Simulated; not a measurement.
Reactions of `[OH][Al]([SiH3])[SnH3]`.

Computed with an electronic-structure code on PBE0-D4/def2-TZVP structures; ΔE is electronic, products minus reactants. CCSD(T)/CBS adds triple-zeta CCSD(T) − MP2 to the extrapolated MP2 energy (def2 sets, frozen cores). This one scheme is used for every species. Functionals use def2-TZVPP. def2 core potentials past Kr. For Sn outer-core shells are correlated without core-valence functions, which leaves a few kJ/mol of doubt a bond. Each species was taken in one conformer, which may not be the lowest.

| reaction | B2PLYP (kJ/mol) | MP2/CBS(def2) (kJ/mol) | PBE0-D4 (kJ/mol) | CCSD(T)/CBS(def2) (kJ/mol) |
| --- | --- | --- | --- | --- |
| `[OH][Al]([SiH3])[SnH3]` + `C[Si](F)(F)F` → `C[Si](F)(F)[SnH3]` + `[OH][Al]([F])[SiH3]` | 1 | 1 | 4 | 4 |
| `[OH][Al]([SiH3])[SnH3]` + `C#CCCl` → `[OH][AlH][SiH3]` + `C#C[CH](Cl)[SnH3]` | 67 | 59 | 74 | 65 |
| `[OH][Al]([SiH3])[SnH3]` + HCl → `[Cl][SnH3]` + `[OH][AlH][SiH3]` | -46 | -43 | -35 | -40 |
| `[OH][Al]([SiH3])[SnH3]` + `C[SiH2]F` → `C[SiH](F)[SnH3]` + `[OH][AlH][SiH3]` | 34 | 34 | 32 | 33 |
| `[OH][Al]([SiH3])[SnH3]` + `CO[SiH2]Cl` → `Cl[SiH2][SnH3]` + `C[O][Al]([OH])[SiH3]` | -11 | -10 | -11 | -9 |
| `[OH][Al]([SiH3])[SnH3]` + `CSCF` → `CS[CH2][SnH3]` + `[OH][Al]([F])[SiH3]` | -208 | -232 | -188 | -215 |
| `[OH][Al]([SiH3])[SnH3]` + `OCO` → `OC[O][SnH3]` + `[OH][AlH][SiH3]` | 39 | 40 | 56 | 42 |
| `[OH][Al]([SiH3])[SnH3]` + H₂ → `[SiH3][AlH][SnH3]` + H₂O | 126 | 130 | 116 | 122 |
| `[OH][Al]([SiH3])[SnH3]` + H₂O → `[OH][Al]([OH])[SiH3]` + `[SnH4]` | -103 | -91 | -83 | -89 |
| `[OH][Al]([SiH3])[SnH3]` + `C#CF` → `[OH][Al]([F])[SiH3]` + `C#[C][SnH3]` | -306 | -324 | -273 | -310 |

Largest T1 diagnostic: 0.014, for `[OH][Al]([SiH3])[SnH3]`.

Wall-clock times of runs on species here (2 to 12 atoms): PBE0-D4/def2-TZVPP single point (25 runs), 0.05 to 6.5 s each; PBE0-D4/def2-TZVP vibrational analysis (18 runs), 0.15 s to 2.8 min each. They ran on 2 to 4 threads of various AMD EPYC, Arm Neoverse and Intel Xeon processors (where recorded). Some hosts were shared, so the times are rough. The program was a development build.
